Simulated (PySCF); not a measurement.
## Electron correlation in Si (silicon, neutral)

[Ne] 3s1 3p2 3d1, one real determinant (an excited configuration). Computed with PySCF 2.14 in dyall-acv3z, with the spin-free X2C one-electron Hamiltonian (Gaussian nucleus). Frozen: [Ne]; 4 electrons correlated; the 23 highest virtual orbitals of each spin left out.

```tsv
level	correlation energy (mhartree)
CCSD	-34.86
(T)	-3.46
CCSD(T)	-38.32
```

Diagnostics: T1 = 0.035, D1 = 0.0969, largest double amplitude 0.333.

The real determinant used has ⟨L²⟩ near 8 against 12 for a pure F term, so it mixes terms. The outer electron is Rydberg-like, and this basis confines it to a smaller radius and binds it less than a complete one would. T1 exceeds 0.03, a sign that the reference determinant is poor. A double-excitation amplitude exceeds 0.15, a sign of near-degeneracy.

Cost of the coupled-cluster step: about 10 core-seconds, for 4 correlated electrons.

The reference is one real determinant that mixes LS terms of this configuration.
